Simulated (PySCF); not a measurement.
**NMR parameters of GeH2Me(OiPr)**

GeH2Me(OiPr), C4H12GeO, point group C1.

Geometry (Å), atoms numbered from 1 in this order:
```xyz
18

Ge    0.374    1.624    0.452
H     0.477    1.601    1.994
H     1.794    1.690   -0.162
C    -0.785    3.049   -0.163
H    -1.794    2.913    0.252
H    -0.852    3.030   -1.260
H    -0.400    4.028    0.156
O    -0.391    0.120   -0.134
C     0.327   -1.089   -0.249
C    -0.431   -1.975   -1.221
C     0.512   -1.750    1.109
H     1.333   -0.889   -0.677
H    -1.432   -2.199   -0.822
H     0.100   -2.923   -1.394
H    -0.556   -1.460   -2.184
H     1.089   -1.106    1.791
H    -0.470   -1.939    1.570
H     1.048   -2.707    1.018
```

GIAO calculations in PySCF 2.14.0 with density-fitted response routines on the PBE0-D3(BJ)/def2-SVP structure: isolated species, non-relativistic, equivalent atoms averaged; basis pcSseg-1 (pcSseg-2 on Ge).

Problem. Give the isotropic shieldings (ppm) with B3LYP, PBE, PBE0.

Solution. 
```
                  atoms                             environment  B3LYP    PBE   PBE0
                    Ge1           germanium bonded to C, O, 2 H   1305   1274   1341
                     O8                  oxygen bonded to C, Ge  259.5  249.0  269.4
                     C9              carbon bonded to 2 C, O, H  106.0  105.1  113.3
                C10/C11                 carbon bonded to C, 3 H  151.6  152.7  157.4
                     C4                carbon bonded to Ge, 3 H  181.4  182.1  187.2
                  H2/H3  hydrogen on a germanium bonded to C, O  26.28  25.82  26.14
                    H12   hydrogen on a carbon bonded to 2 C, O  27.70  27.28  27.60
H13/H14/H15/H16/H17/H18        hydrogen on a carbon bonded to C  30.23  30.05  30.12
               H5/H6/H7       hydrogen on a carbon bonded to Ge  30.85  30.65  30.74
     HOMO–LUMO gap (eV)                                       –   7.75   5.86   8.23
```

Problem. And the chemical shifts, against references computed in the same way?

Solution. 
```
                  atoms  nucleus, reference  B3LYP   PBE  PBE0
                     O8       $^{17}$O, H2O   74.6  85.7  65.1
                     C9       $^{13}$C, TMS   73.2  75.0  71.1
                C10/C11       $^{13}$C, TMS   27.6  27.4  27.0
                     C4       $^{13}$C, TMS   -2.2  -2.1  -2.8
                  H2/H3        $^{1}$H, TMS   5.11  5.38  5.13
                    H12        $^{1}$H, TMS   3.68  3.92  3.66
H13/H14/H15/H16/H17/H18        $^{1}$H, TMS   1.16  1.15  1.14
               H5/H6/H7        $^{1}$H, TMS   0.53  0.55  0.52
```

Problem. Which part of the shielding of Ge1 depends on the functional?

Solution. Diamagnetic: B3LYP 2760, PBE 2761, PBE0 2761 ppm; paramagnetic: B3LYP -1455, PBE -1487, PBE0 -1420 ppm. The diamagnetic part, set mainly by inner electrons, hardly moves; the paramagnetic part goes with low-lying magnetically allowed excitations and carries the spread.

Problem. What couplings does PBE/pcJ-1 (pcSseg-1 on Ge) (without the spin–dipole term) give?

Solution. $^{1}J$(C9,H12) = 127.8, $^{1}J$(C4,H5) = 125.5, $^{1}J$(C10,H13) = 120.8, $^{1}J$(C9,C10) = 34.3, $^{1}J$(O8,C9) = 25.8, $^{2}J$(H2,H3) = 24.3, $^{2}J$(H13,H14) = -12.0, $^{2}J$(H5,H6) = -11.8, $^{2}J$(H2,C4) = 10.4, $^{2}J$(C4,O8) = -6.2, $^{2}J$(O8,C10) = -5.9, $^{2}J$(C9,H13) = -2.9, $^{2}J$(O8,H12) = -2.6, $^{2}J$(C10,C11) = 2.4 Hz (averaged over equivalent pairs; isotopes $^{13}$C, $^{1}$H, $^{17}$O).

Relativistic effects, spin–orbit coupling among them, are left out; they matter for Ge and for the light atoms bonded to it. Experimental scales use liquid or dissolved standards, which lie at an offset from isolated H2O (liquid H2O: subtract about 36 ppm).

Wall-clock times with 18 atoms in the input: B3LYP/pcSseg-1 Ge:pcSseg-2 NMR shielding, 59 s; PBE0/pcSseg-1 Ge:pcSseg-2 NMR shielding, 84 s; PBE/pcSseg-1 Ge:pcSseg-2 NMR shielding, 98 s; PBE/pcJ-1 Ge:pcSseg-1 indirect spin-spin coupling, 2.1 min. They ran on one thread of AMD EPYC. Each time covers all that its run computed. The hosts were shared, so the times are rough.
